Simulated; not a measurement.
Input (RI-MP2/def2-TZVPPD):
A basis named .json is the Basis Set Exchange file of that set.

Input:
```yaml
crystal:
  periodic: [false, false, false]
  atoms:
    - {symbol: Zr, position_ang: [-0.00000000, -0.00000000, -0.29471518]}
    - {symbol: O, position_ang: [0.00000000, 0.00000000, 1.47357589]}
basis:
  gaussian:
    orbitals: def2-TZVPPD.json
    fitting: {mean_field: def2-universal-jkfit, correlation: def2-TZVPPD-RIFIT.json}
magnetization: {spin_polarized: true, initial_magnetization: 2}
correlation: {method: mp2, electrons: outside_noble_gas}
```

End of the output:

```
mean field: 0.15 GiB planned
mean field evaluation 1: about -3295.5979 eV, gradient 4.3e1 eV
mean field evaluation 2: about -3280.8703 eV, gradient 7.7e1 eV
mean field evaluation 4: about -3303.7817 eV, gradient 1.5e0 eV
mean field evaluation 8: about -3303.8910 eV, gradient 2.4e-1 eV
mean field evaluation 16: about -3301.1966 eV, gradient 3.0e-6 eV
mean field evaluation 32: about -3302.3538 eV, gradient 1.0e1 eV
mean field evaluation 64: about -3302.9451 eV, gradient 5.9e0 eV
mean field evaluation 96: about -3300.4932 eV, gradient 1.3e0 eV
mean field evaluation 128: about -3303.8947 eV, gradient 2.9e-6 eV
mean field -3303.89472934 eV, -121.4158918428 hartree, gradient 2.9e-6 eV, S^2 2.034783; 11 other end points of the search recorded, 0 dependent functions left out
5 core orbitals not correlated
reference -3303.89472934 eV, -121.4158918428 hartree; 6, 4 occupied and 85, 87 virtual orbitals, 268 factors
second order -9.12860819 eV of doubles, -0.00000000 eV of singles
Total energy: -3313.02333753 eV, -121.7513620063 hartree
```

This state (charge 0, triplet) is run at the relaxed geometry of the species with charge -1 and multiplicity 2.
